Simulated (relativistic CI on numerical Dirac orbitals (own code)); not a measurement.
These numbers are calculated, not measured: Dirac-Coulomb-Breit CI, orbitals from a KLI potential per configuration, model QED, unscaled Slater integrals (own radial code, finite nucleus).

Configuration list (outside the closed core 1s2): 2s2.2p2, 2s.2p3, 2p4, 2s2.2p.3s, 2s2.2p.3p, 2s2.2p.3d, 2p3.3s, 2p3.3p, 2s.2p2.3s, 2p3.3d, 2s.2p2.3p, 2s2.2p.4s, 2s2.2p.4p, 2s2.3s2, 2s.2p2.3d, 2s2.2p.4d, 2s2.2p.4f, 2s2.3s.3p, 2s2.3s.3d, 2s2.2p.5s, 2s2.3p2, 2s2.2p.5p, 2s2.2p.5d, 2s2.2p.5f, 2s2.2p.5g, 2s2.3p.3d, 2s2.3d2, 2s.2p.3s2, 2s.2p2.4s, 2s.2p2.4p, 2s.2p.3s.3p, 2s.2p2.4d, 2s.2p2.4f, 2s.2p.3s.3d, 2s.2p.3p2, 2s.2p.3p.3d. Levels of other configurations are missing.

At this charge energies of transitions that change n are usually good to better than 1 %, and those within a shell (Δn = 0) to a few per cent.

Outline of the computed level scheme of Ds CV. Lowest level of each configuration: 2s2.2p2 3P_0 at 0.0 eV; 2s.2p3 3P°_2 at 10705.6 eV; 2p4 3P_2 at 21652.2 eV; 2s2.2p.3s 3P°_0 at 28889.4 eV; 2s2.2p.3p 3D_1 at 29035.8 eV; 2s.2p2.3s 5P_1 at 29423.6 eV; 2s.2p2.3p 3P°_1 at 29593.2 eV; 2s2.2p.3d 3F°_2 at 32183.5 eV; 2s.2p2.3d 3D_1 at 32724.1 eV.

Some strong electric-dipole decays among the lowest 39 levels: 2s2.2p.3d 3D°_1 → 2s2.2p2 3P_0 (1.2e+16 s⁻¹); 2s.2p2.3d 3D_3 → 2s.2p3 3P°_2 (7.9e+15 s⁻¹); 2s2.2p.3d 3F°_3 → 2s2.2p2 1D_2 (7.9e+15 s⁻¹); 2s2.2p.3d 3P°_2 → 2s2.2p2 3P_1 (7.1e+15 s⁻¹); 2s.2p2.3d 3D_2 → 2s.2p3 1P°_1 (7.1e+15 s⁻¹); 2s.2p2.3p 3P°_1 → 2s2.2p2 3P_0 (3.6e+15 s⁻¹); 2s2.2p.3s 3P°_0 → 2s2.2p2 3P_1 (2.0e+15 s⁻¹); 2s.2p2.3s 3P_0 → 2s.2p3 1P°_1 (2.0e+15 s⁻¹).

LS names give the leading component of a level, which can be under half, so a name can repeat, a term be missing and a line seem to break the LS rules.

Cost: the run behind this took 3.6 s of wall time on one thread (processor not recorded).
